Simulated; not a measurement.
A made-up structure of CH3BOSi, singlet:

```
7
angstrom
B -1.0670 0.4364 -0.3547
Si 0.2062 0.3671 -1.7851
C 0.3600 -0.1009 -0.0707
O 1.1876 -0.6050 0.8841
H 1.1682 -0.3304 -2.5625
H -0.5821 0.0055 0.7625
H 2.0324 -0.7775 0.4549
```

It is relaxed with PBE-D4/def2-SVP and then PBE0-D4/def2-TZVP. Atoms count as bonded within 1.22 times the sum of their covalent radii (H–H: 0.88 Å). The end point is not checked to be a true minimum.

(1) Does its bonding change? (Judge from chemistry; the calculation decides.)

Results:

(1) The calculation gives: Yes. Formed: none; broken: C3–H6.

Where it ends: The first stage lowers the energy by 3.96 eV in 25 steps. It ends as CH₃BOSi ([OH][C]1[BH][SiH]1):
B1  (-0.670, 0.364, -0.071)
Si2  (0.321, 0.211, -1.650)
C3  (0.668, -0.320, -0.027)
O4  (1.393, -0.895, 0.931)
H5  (0.987, 0.168, -2.985)
H6  (-1.608, 0.696, 0.573)
H7  (2.215, -1.228, 0.558)
(Å)

Labels in which every atom is bracketed show which atoms are joined, not bond orders.

For scale, one of the runs: PBE0-D4/def2-TZVP relaxation, 148 basis functions, launched by `dft run in.yaml --threads 2 --pin off --events-out ev --progress --plain --max-ram 4352MiB`. Hardware: 2 CPU threads of an Arm Neoverse V1, shared host. Wall time about 18 s.
